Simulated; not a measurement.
Reactions of C$_{3}$H$_{10}$B$_{2}$, SMILES `BCB(C)C`.

Program: an electronic-structure code. Geometries: PBE0-D4/def2-TZVP. ΔE: electronic, gas phase. CCSD(T)/CBS is the MP2 limit (def2-TZVPP, def2-QZVPP) plus CCSD(T) − MP2 in def2-TZVPP, frozen cores. This one scheme is used for every species. Double bonds are as drawn, so ΔE can hold a change between cis and trans. DFT in def2-TZVPP. def2 core potentials past Kr. For Cd, Se, Y outer-core shells are correlated without core-valence functions, which leaves a few kJ/mol of doubt a bond. Scalar relativity is left out up to krypton. One conformer a species, not always the lowest.

```csv
reaction,CCSD(T)/CBS(def2) (kcal/mol)
`BCB(C)C` + `[OH][Y]([F])[F]` → `BCB(C)O` + `[CH3][Y]([F])[F]`,15.7
`BCB(C)C` + `O[SiH3]` → `CB(C)O[SiH3]` + `BC`,-28.2
`BCB(C)C` + `C=C[SiH3]` → `B/C=C/[SiH3]` + `CB(C)C`,-0.3
`BCB(C)C` + `[OH][Al]([F])[SH]` → `BC[O][Al]([F])[SH]` + `CBC`,30.9
`BCB(C)C` + `C=CN[SiH3]` → `BN([SiH3])C=C` + `CB(C)C`,-28.2
`BCB(C)C` + `[SiH3][SiH2]S` → `CS[SiH2][SiH3]` + `BCBC`,14.8
`BCB(C)C` + H₂Se → `CB(C)[SeH]` + `BC`,?
`BCB(C)C` + H₂S → `BCS` + `CBC`,?
`BCB(C)C` + `[NH2][Cd][OH]` → `C[O][Cd][NH2]` + `BCBC`,28.5
`BCB(C)C` + `N=C(F)S` → `B/N=C(/F)S` + `CB(C)C`,?
```

Task: Fill in the missing values. (Estimate.)

Result: the program gave: `BCB(C)C` + H₂Se → `CB(C)[SeH]` + `BC`: -16.3 kcal/mol; `BCB(C)C` + H₂S → `BCS` + `CBC`: +19.8 kcal/mol; `BCB(C)C` + `N=C(F)S` → `B/N=C(/F)S` + `CB(C)C`: -21.8 kcal/mol.

Largest T1 diagnostic: 0.016, for `C[O][Cd][NH2]`.

Wall times of runs on species here (3 to 15 atoms): PBE0-D4/def2-TZVPP single point (26 runs), 0.25 to 6 s each on 2 to 4 threads, plus one NVIDIA H100 GPU for one of the runs; PBE0-D4/def2-TZVP vibrational analysis (23 runs), 2.9 s to 5.7 min each on 2 to 4 threads, plus one NVIDIA H100 GPU for 2 of the runs. They ran on various AMD EPYC, Arm Neoverse and Intel Xeon processors (where recorded). Some hosts and some GPUs were shared, and the program was a development build.
